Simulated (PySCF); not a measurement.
## Unknown compound

Molecular formula: C3H9NO3Si2. Simulated spectra:

¹H NMR (500 MHz, computed): δ 9.26 (s, 1H), 5.24 (s, 3H), 4.90 (s, 1H), 2.69 (s, 3H), 2.01 (br s, 1H).

¹³C{¹H} NMR (computed): δ 188.8 (CH), 175.3 (C), 30.5 (CH3).

Gas phase, fast rotation and ring inversion assumed for equivalent nuclei, a single conformation, non-relativistic Hamiltonian. Geometry: GFN2-xTB; σ from GIAO-PBE0/pcSseg-1; PySCF.

δ = σ(ref) − σ, references computed at the same level: TMS for ¹H (σref 31.72) and ¹³C (σref 186.93).

**Question.** Propose a structure and justify it.

**Answer.** 
- The formula gives 2 degrees of unsaturation (no ring in the answer).
- 3 carbon signals for 3 carbons: no two carbons are equivalent.
- Carbon types of the structure: 1 × C, 1 × CH, 1 × CH3, leaving 5 H on heteroatoms.
- δC 188.8: aldehyde carbonyl carbon; low-lying n→π* states of the double bond to the heteroatom give a large paramagnetic term (-253 ppm).
- δC 175.3: C=N carbon.
- δC 30.5: methyl carbon; saturated and bonded to C and H only.
- δH 9.26: hydrogen on an aldehyde carbonyl carbon; deshielded by the polar, anisotropic C=O bond.
- δH 4.90: hydrogen on a silicon bonded to N, 2 O.
- δH 2.69: hydrogen on a methyl carbon.
- δH 2.01: hydrogen on an oxygen bonded to Si; exchangeable; this is the value without hydrogen bonding to other molecules.

Structure: `C(/C(C)=N\[Si@H](O)O[SiH3])=O`.

The shifts were computed for this structure.

OH/NH shifts are gas-phase values; hydrogen bonding in solution moves them, usually downfield. Shifts are as computed. Against solution values, carbons near 30 ppm lie about +3 ppm off and those near 130 ppm about +5 ppm. Of 1309 compounds with measured shifts, 239 miss one by over three times the rms of a fit or turn the order of signals round; such compounds aren't used in these exercises. Multiplicities follow the n + 1 count of equivalent neighbours, as no J values were calculated; m marks all less simple cases, F and P coupling included.

Run time: the PBE0/pcSseg-1 NMR shielding run behind this (18 atoms in its input) needed 84 s (wall time) on one thread of Arm Neoverse N1, with a peak memory of 0.98 GiB. The host was shared, so the time is rough.
